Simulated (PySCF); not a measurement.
PySCF input file for 1,2,4-triazole (C2H3N3), SMILES c1nc[nH]n1, PBE/def2-TZVP. Geometry optimised at PBE0-D3(BJ)/def2-SVP.

```python
import numpy as np
from pyscf import gto, scf, dft, lo
from pyscf.data import radii
from pyscf.prop.polarizability import rks as pol

mol = gto.M(
    atom='''
    C     0.01319107    1.11462605    0.00000000
    N     1.15007177    0.37573459    0.00000000
    C     0.69594949   -0.85723487    0.00000000
    N    -0.65145350   -0.84099016    0.00000000
    N    -1.10534738    0.41434420    0.00000000
    H     0.00617501    2.20415214    0.00000000
    H     1.28619663   -1.77332456    0.00000000
    H    -1.30011119   -1.61879508    0.00000000
    ''',
    basis='def2-TZVP',
    charge=0,
    spin=0,
    symmetry=True,
    max_memory=1600,
    verbose=4,
)
mf = dft.RKS(mol, xc='pbe').density_fit(auxbasis='def2-universal-jkfit')
mf.grids.level = 3
mf.conv_tol = 1e-10
mf.max_cycle = 100
mf.kernel()
mf.analyze()

dm = mf.make_rdm1()
dma, dmb = (dm[0], dm[1]) if dm.ndim == 3 else (dm / 2, dm / 2)
S, Zs, sl = mol.intor('int1e_ovlp'), mol.atom_charges(), mol.aoslice_by_atom()[:, 2:]
def atom_sum(d, blocks=sl):
    return np.array([d[p0:p1].sum() for p0, p1 in blocks])
pop = {'Mulliken': (atom_sum(np.diag(dma @ S)), atom_sum(np.diag(dmb @ S)))}
for name, c in (('lowdin', lo.orth_ao(mol, 'lowdin', pre_orth_ao=None)), ('meta_lowdin', lo.orth_ao(mol, 'meta_lowdin'))):
    c = S @ c
    pop[name] = (atom_sum(np.diag(c.T @ dma @ c)), atom_sum(np.diag(c.T @ dmb @ c)))
orbo = mf.mo_coeff[:, mf.mo_occ > 0]
c = S @ lo.vec_lowdin(lo.iao.iao(mol, orbo), S)
ref = lo.iao.reference_mol(mol).aoslice_by_atom()[:, 2:]
pop['IAO'] = (atom_sum(np.diag(c.T @ dma @ c), ref), atom_sum(np.diag(c.T @ dmb @ c), ref))
for name, (a, b) in pop.items():
    print(name, 'charges', (Zs - a - b).round(4), 'spin', (a - b).round(4))
PS, RS = (dma + dmb) @ S, (dma - dmb) @ S
mayer = np.array([[(PS[a:b, c:d] * PS[c:d, a:b].T + RS[a:b, c:d] * RS[c:d, a:b].T).sum() for c, d in sl] for a, b in sl])
c = S @ lo.orth_ao(mol, 'lowdin', pre_orth_ao=None)
wa, wb = c.T @ dma @ c, c.T @ dmb @ c
wiberg = np.array([[2 * (wa[a:b, e:f]**2 + wb[a:b, e:f]**2).sum() for e, f in sl] for a, b in sl])
for i in range(mol.natm):
    for j in range(i):
        if max(mayer[i, j], wiberg[i, j]) > 0.1:
            print(f'bond order {mol.atom_symbol(j)}{j + 1}-{mol.atom_symbol(i)}{i + 1}: Mayer {mayer[i, j]:.3f}, Wiberg (Lowdin) {wiberg[i, j]:.3f}')
# multipoles about the centre of nuclear charge
Zn = np.array([gto.charge(mol.atom_pure_symbol(i)) for i in range(mol.natm)])
O = Zn @ mol.atom_coords() / Zn.sum()
R = mol.atom_coords() - O
with mol.with_common_orig(O):
    r, rr = mol.intor('int1e_r'), mol.intor('int1e_rr').reshape(3, 3, mol.nao, mol.nao)
dip = (Zs @ R - np.einsum('xij,ij->x', r, dma + dmb)) * 2.541746473
q2 = np.einsum('a,ax,ay->xy', Zs, R, R) - np.einsum('xyij,ij->xy', rr, dma + dmb)
quad = (1.5 * q2 - 0.5 * np.trace(q2) * np.eye(3)) * 1.3450342
print('dipole / D', dip.round(4), 'traceless quadrupole (Buckingham) / D A', quad.round(4))
# charges fitted to the electrostatic potential on shells of 1.4 to 2.0 van der Waals radii
rv = radii.VDW[Zn]
leb = dft.LebedevGrid.MakeAngularGrid(50)[:, :3]
pts = np.vstack([p for s in (1.4, 1.6, 1.8, 2.0) for i in range(mol.natm) for p in [mol.atom_coord(i) + s * rv[i] * leb]
                 for p in [p[(np.linalg.norm(p[:, None] - mol.atom_coords(), axis=2) >= s * rv - 1e-6).all(1)]]])
A = 1 / np.linalg.norm(pts[:, None] - mol.atom_coords(), axis=2)
V = A @ Zs - np.hstack([np.einsum('gij,ij->g', mol.intor('int1e_grids', grids=p), dma + dmb) for p in np.array_split(pts, 40)])
n = mol.natm
esp = np.linalg.solve(np.block([[A.T @ A, np.ones((n, 1))], [np.ones((1, n)), np.zeros((1, 1))]]), np.r_[A.T @ V, mol.charge])[:n]
print('ESP charges', esp.round(4))
p = pol.Polarizability(mf)
p.max_cycle_cphf = 60
try:
    alpha = p.polarizability()
except RuntimeError as err:
    print('polarisability failed:', err)
```

Log of the run:

```
PySCF version 2.14.0

[INPUT] verbose = 4
[INPUT] num. atoms = 8
[INPUT] num. electrons = 36
[INPUT] charge = 0
[INPUT] spin (= nelec alpha-beta = 2S) = 0
[INPUT] symmetry True subgroup None
[INPUT] Mole.unit = angstrom
[INPUT] Symbol           X                Y                Z      unit          X                Y                Z       unit  Magmom
[INPUT]  1 C      0.013191070000   1.114626050000   0.000000000000 AA    0.024927509590   2.106337965806   0.000000000000 Bohr   0.0
[INPUT]  2 N      1.150071770000   0.375734590000   0.000000000000 AA    2.173320668894   0.710035470626   0.000000000000 Bohr   0.0
[INPUT]  3 C      0.695949490000  -0.857234870000   0.000000000000 AA    1.315153932631  -1.619939128727   0.000000000000 Bohr   0.0
[INPUT]  4 N     -0.651453500000  -0.840990160000   0.000000000000 AA   -1.231068697889  -1.589241075854   0.000000000000 Bohr   0.0
[INPUT]  5 N     -1.105347380000   0.414344200000   0.000000000000 AA   -2.088803820706   0.782997059302   0.000000000000 Bohr   0.0
[INPUT]  6 H      0.006175010000   2.204152140000   0.000000000000 AA    0.011669077716   4.165243881474   0.000000000000 Bohr   0.0
[INPUT]  7 H      1.286196630000  -1.773324560000   0.000000000000 AA    2.430559373039  -3.351097748365   0.000000000000 Bohr   0.0
[INPUT]  8 H     -1.300111190000  -1.618795080000   0.000000000000 AA   -2.456854080582  -3.059079352993   0.000000000000 Bohr   0.0

nuclear repulsion = 166.193985478856
point group symmetry = Cs
symmetry origin: [ 2.09969570e-09 -5.24923931e-10  0.00000000e+00]
symmetry axis x: [1.00000000e+00 3.73739392e-09 0.00000000e+00]
symmetry axis y: [-3.73739392e-09  1.00000000e+00  0.00000000e+00]
symmetry axis z: [0. 0. 1.]
num. orbitals of irrep A' = 120
num. orbitals of irrep A" = 53
number of shells = 67
number of NR pGTOs = 254
number of NR cGTOs = 173
basis = def2-TZVP
ecp = {}


[settings echo left out]
init E= -242.904715032814
HOMO (A") = -0.279373689305757  LUMO (A") = -0.0646502593253817  gap/eV = 5.84292
cycle= 1 E= -242.024272844511  delta_E= 0.88  |g|= 0.429  |ddm|= 2.33
HOMO (A') = -0.137451693225216  LUMO (A') = -0.0206276670736329  gap/eV = 3.17894
cycle= 2 E= -241.829961012956  delta_E= 0.194  |g|=    1  |ddm|= 1.33
HOMO (A') = -0.229220993664246  LUMO (A") = -0.0211778344154021  gap/eV = 5.66114
cycle= 3 E= -242.065261239932  delta_E= -0.235  |g|= 0.158  |ddm|= 0.98
HOMO (A') = -0.243984065547625  LUMO (A") = -0.0415177657931027  gap/eV = 5.50939
cycle= 4 E= -242.06967599808  delta_E= -0.00441  |g|= 0.0766  |ddm|= 0.16
HOMO (A') = -0.240610955343076  LUMO (A") = -0.0368779182735499  gap/eV = 5.54386
cycle= 5 E= -242.070633547927  delta_E= -0.000958  |g|= 0.0385  |ddm|= 0.0694
HOMO (A') = -0.240021075394427  LUMO (A") = -0.0357761051380844  gap/eV = 5.55779
cycle= 6 E= -242.070945194894  delta_E= -0.000312  |g|= 0.0116  |ddm|= 0.0294
HOMO (A') = -0.240321023196426  LUMO (A") = -0.0361617169570502  gap/eV = 5.55546
cycle= 7 E= -242.070973807836  delta_E= -2.86e-05  |g|= 0.00363  |ddm|= 0.00916
HOMO (A') = -0.240310743828605  LUMO (A") = -0.0362171856609698  gap/eV = 5.55367
cycle= 8 E= -242.070976918229  delta_E= -3.11e-06  |g|= 0.000435  |ddm|= 0.00251
HOMO (A') = -0.240301657696637  LUMO (A") = -0.0362016397369511  gap/eV = 5.55384
cycle= 9 E= -242.07097695104  delta_E= -3.28e-08  |g|= 0.00022  |ddm|= 0.000358
HOMO (A') = -0.240295394732922  LUMO (A") = -0.0361988344471781  gap/eV = 5.55375
cycle= 10 E= -242.070976960469  delta_E= -9.43e-09  |g|= 3.91e-05  |ddm|= 0.000125
HOMO (A') = -0.240296412581788  LUMO (A") = -0.0361999124023436  gap/eV = 5.55375
cycle= 11 E= -242.07097696078  delta_E= -3.1e-10  |g|= 6.41e-06  |ddm|= 2.59e-05
HOMO (A') = -0.240297676009757  LUMO (A") = -0.0362001420480828  gap/eV = 5.55378
cycle= 12 E= -242.070976960777  delta_E= 2.44e-12  |g|= 7.35e-06  |ddm|= 9.45e-06
HOMO (A') = -0.240295592288316  LUMO (A") = -0.036200058444295  gap/eV = 5.55372
Extra cycle  E= -242.070976960705  delta_E= 7.16e-11  |g|= 1.94e-05  |ddm|= 1.77e-05
converged SCF energy = -242.070976960705
**** SCF Summaries ****
Total Energy =                        -242.070976960705451
Nuclear Repulsion Energy =             166.193985478856035
One-electron Energy =                 -656.295714997290816
Two-electron Energy =                  248.030752557729301
Two-electron Coulomb Energy =          280.472924919625882
DFT Exchange-Correlation Energy =      -32.442172361896588
HOMO-LUMO gap [eV] =                     5.553722356387626
Wave-function symmetry = A'
occupancy for each irrep:     A'   A"
                              15    3
**** MO energy ****
MO #1 (A' #1), energy= -14.076623008178 occ= 2
MO #2 (A' #2), energy= -14.0123882400768 occ= 2
MO #3 (A' #3), energy= -13.9807303878071 occ= 2
MO #4 (A' #4), energy= -9.95260069037435 occ= 2
MO #5 (A' #5), energy= -9.92831926797461 occ= 2
MO #6 (A' #6), energy= -1.00755353779992 occ= 2
MO #7 (A' #7), energy= -0.828198663058796 occ= 2
MO #8 (A' #8), energy= -0.762954242638468 occ= 2
[...]
MO #171 (A' #118), energy= 31.6396463414613 occ= 0
MO #172 (A' #119), energy= 31.7627740139454 occ= 0
MO #173 (A' #120), energy= 31.8472076187024 occ= 0
 ** Mulliken pop on meta-lowdin orthogonal AOs  **
 ** Mulliken pop  **
pop of  0 C 1s            1.99985
pop of  0 C 2s            0.97065
pop of  0 C 3s            0.00736
pop of  0 C 4s            0.00109
pop of  0 C 5s            0.00015
pop of  0 C 2px           0.86679
pop of  0 C 2py           1.06022
pop of  0 C 2pz           1.02533
pop of  0 C 3px           0.01805
pop of  0 C 3py           0.00517
pop of  0 C 3pz           0.00214
pop of  0 C 4px           0.00090
pop of  0 C 4py           0.00090
pop of  0 C 4pz           0.00016
pop of  0 C 3dxy          0.00325
pop of  0 C 3dyz          0.00164
pop of  0 C 3dz^2         0.00207
pop of  0 C 3dxz          0.00235
pop of  0 C 3dx2-y2       0.00275
pop of  0 C 4dxy          0.00005
pop of  0 C 4dyz          0.00005
pop of  0 C 4dz^2         0.00026
pop of  0 C 4dxz          0.00002
pop of  0 C 4dx2-y2       0.00079
pop of  0 C 4f-3          0.00093
pop of  0 C 4f-2          0.00002
pop of  0 C 4f-1          0.00110
pop of  0 C 4f+0          0.00050
pop of  0 C 4f+1          0.00047
pop of  0 C 4f+2          0.00008
pop of  0 C 4f+3          0.00011
pop of  1 N 1s            1.99989
pop of  1 N 2s            1.42167
pop of  1 N 3s            0.01056
pop of  1 N 4s            0.00064
pop of  1 N 5s            0.00002
pop of  1 N 2px           1.51246
pop of  1 N 2py           1.13407
pop of  1 N 2pz           1.17914
pop of  1 N 3px           0.00723
pop of  1 N 3py           0.00621
pop of  1 N 3pz           0.00184
pop of  1 N 4px           0.00054
pop of  1 N 4py           0.00046
pop of  1 N 4pz           0.00007
pop of  1 N 3dxy          0.00334
pop of  1 N 3dyz          0.00063
pop of  1 N 3dz^2         0.00410
pop of  1 N 3dxz          0.00280
pop of  1 N 3dx2-y2       0.00279
pop of  1 N 4dxy          0.00016
pop of  1 N 4dyz          0.00009
pop of  1 N 4dz^2         0.00043
pop of  1 N 4dxz          0.00007
pop of  1 N 4dx2-y2       0.00017
pop of  1 N 4f-3          0.00042
pop of  1 N 4f-2          0.00002
pop of  1 N 4f-1          0.00019
pop of  1 N 4f+0          0.00015
pop of  1 N 4f+1          0.00030
pop of  1 N 4f+2          0.00003
pop of  1 N 4f+3          0.00027
pop of  2 C 1s            1.99985
pop of  2 C 2s            0.97128
pop of  2 C 3s            0.00678
pop of  2 C 4s            0.00098
pop of  2 C 5s            0.00014
pop of  2 C 2px           0.90390
pop of  2 C 2py           1.02852
pop of  2 C 2pz           1.03442
pop of  2 C 3px           0.01064
pop of  2 C 3py           0.00735
pop of  2 C 3pz           0.00253
pop of  2 C 4px           0.00108
pop of  2 C 4py           0.00126
pop of  2 C 4pz           0.00015
pop of  2 C 3dxy          0.00188
pop of  2 C 3dyz          0.00238
pop of  2 C 3dz^2         0.00210
pop of  2 C 3dxz          0.00204
pop of  2 C 3dx2-y2       0.00335
pop of  2 C 4dxy          0.00072
pop of  2 C 4dyz          0.00017
pop of  2 C 4dz^2         0.00021
pop of  2 C 4dxz          0.00001
pop of  2 C 4dx2-y2       0.00013
pop of  2 C 4f-3          0.00015
pop of  2 C 4f-2          0.00010
pop of  2 C 4f-1          0.00105
pop of  2 C 4f+0          0.00050
pop of  2 C 4f+1          0.00054
pop of  2 C 4f+2          0.00003
pop of  2 C 4f+3          0.00088
pop of  3 N 1s            1.99990
pop of  3 N 2s            1.20606
pop of  3 N 3s            0.00465
pop of  3 N 4s            0.00095
pop of  3 N 5s            0.00005
pop of  3 N 2px           1.18517
pop of  3 N 2py           1.13269
pop of  3 N 2pz           1.50197
pop of  3 N 3px           0.00527
pop of  3 N 3py           0.00459
pop of  3 N 3pz           0.00501
pop of  3 N 4px           0.00048
pop of  3 N 4py           0.00070
pop of  3 N 4pz           0.00013
pop of  3 N 3dxy          0.00234
pop of  3 N 3dyz          0.00206
pop of  3 N 3dz^2         0.00284
pop of  3 N 3dxz          0.00098
pop of  3 N 3dx2-y2       0.00241
pop of  3 N 4dxy          0.00034
pop of  3 N 4dyz          0.00016
pop of  3 N 4dz^2         0.00034
pop of  3 N 4dxz          0.00003
pop of  3 N 4dx2-y2       0.00005
pop of  3 N 4f-3          0.00021
pop of  3 N 4f-2          0.00003
pop of  3 N 4f-1          0.00061
pop of  3 N 4f+0          0.00044
pop of  3 N 4f+1          0.00053
pop of  3 N 4f+2          0.00001
pop of  3 N 4f+3          0.00081
pop of  4 N 1s            1.99989
pop of  4 N 2s            1.46928
pop of  4 N 3s            0.01125
pop of  4 N 4s            0.00048
pop of  4 N 5s            0.00004
pop of  4 N 2px           1.52757
pop of  4 N 2py           0.97194
pop of  4 N 2pz           1.22109
pop of  4 N 3px           0.00690
pop of  4 N 3py           0.00672
pop of  4 N 3pz           0.00279
pop of  4 N 4px           0.00063
pop of  4 N 4py           0.00039
pop of  4 N 4pz           0.00007
pop of  4 N 3dxy          0.00325
pop of  4 N 3dyz          0.00127
pop of  4 N 3dz^2         0.00393
pop of  4 N 3dxz          0.00285
pop of  4 N 3dx2-y2       0.00297
pop of  4 N 4dxy          0.00014
pop of  4 N 4dyz          0.00002
pop of  4 N 4dz^2         0.00037
pop of  4 N 4dxz          0.00005
pop of  4 N 4dx2-y2       0.00019
pop of  4 N 4f-3          0.00038
pop of  4 N 4f-2          0.00002
pop of  4 N 4f-1          0.00018
pop of  4 N 4f+0          0.00017
pop of  4 N 4f+1          0.00033
pop of  4 N 4f+2          0.00004
pop of  4 N 4f+3          0.00022
pop of  5 H 1s            0.84932
pop of  5 H 2s            0.00659
pop of  5 H 3s            0.00331
pop of  5 H 2px           0.00015
pop of  5 H 2py           0.00093
pop of  5 H 2pz           0.00016
pop of  6 H 1s            0.84709
pop of  6 H 2s            0.00642
pop of  6 H 3s            0.00344
pop of  6 H 2px           0.00052
pop of  6 H 2py           0.00058
pop of  6 H 2pz           0.00021
pop of  7 H 1s            0.71777
pop of  7 H 2s            0.00808
pop of  7 H 3s            0.00527
pop of  7 H 2px           0.00045
pop of  7 H 2py           0.00039
pop of  7 H 2pz           0.00100
 [note: PySCF takes these on meta-Lowdin orbitals]
 ** Mulliken atomic charges  **
charge of    0C =      0.02479
charge of    1N =     -0.29077
charge of    2C =      0.01488
charge of    3N =     -0.06180
charge of    4N =     -0.23542
charge of    5H =      0.13954
charge of    6H =      0.14173
charge of    7H =      0.26705
Dipole moment(X, Y, Z, Debye): -0.82858, -2.72908,  0.00000
Mulliken charges [-0.0172 -0.2381  0.0014 -0.0603 -0.178   0.122   0.1357  0.2347] spin [0. 0. 0. 0. 0. 0. 0. 0.]
lowdin charges [-0.3557  0.0904 -0.3301  0.123   0.0202  0.1317  0.1345  0.1861] spin [0. 0. 0. 0. 0. 0. 0. 0.]
meta_lowdin charges [ 0.0248 -0.2908  0.0149 -0.0618 -0.2354  0.1395  0.1417  0.267 ] spin [0. 0. 0. 0. 0. 0. 0. 0.]
IAO charges [ 0.0313 -0.3298  0.0193 -0.1131 -0.2553  0.1706  0.1727  0.3043] spin [0. 0. 0. 0. 0. 0. 0. 0.]
bond order C1-N2: Mayer 1.403, Wiberg (Lowdin) 1.693
bond order C1-C3: Mayer 0.044, Wiberg (Lowdin) 0.412
bond order N2-C3: Mayer 1.612, Wiberg (Lowdin) 1.907
bond order C1-N4: Mayer 0.050, Wiberg (Lowdin) 0.346
bond order N2-N4: Mayer 0.044, Wiberg (Lowdin) 0.238
bond order C3-N4: Mayer 1.298, Wiberg (Lowdin) 1.629
bond order C1-N5: Mayer 1.656, Wiberg (Lowdin) 1.950
bond order N2-N5: Mayer 0.016, Wiberg (Lowdin) 0.192
bond order C3-N5: Mayer 0.130, Wiberg (Lowdin) 0.320
bond order N4-N5: Mayer 1.181, Wiberg (Lowdin) 1.548
bond order C1-H6: Mayer 0.964, Wiberg (Lowdin) 0.876
bond order C3-H7: Mayer 0.951, Wiberg (Lowdin) 0.875
bond order N4-H8: Mayer 0.904, Wiberg (Lowdin) 0.879
dipole / D [-0.8286 -2.7291  0.    ] traceless quadrupole (Buckingham) / D A [[-7.4866  1.7474  0.    ]
 [ 1.7474 10.2746  0.    ]
 [ 0.      0.     -2.788 ]]
ESP charges [ 0.5014 -0.5687  0.1702  0.0068 -0.5263  0.0401  0.1033  0.2731]
Isotropic polarizability 40.595080913
Polarizability anisotropy 22.2742164992
```

Self-consistency was reached.

Cost: about 40 core-seconds (a rough figure).
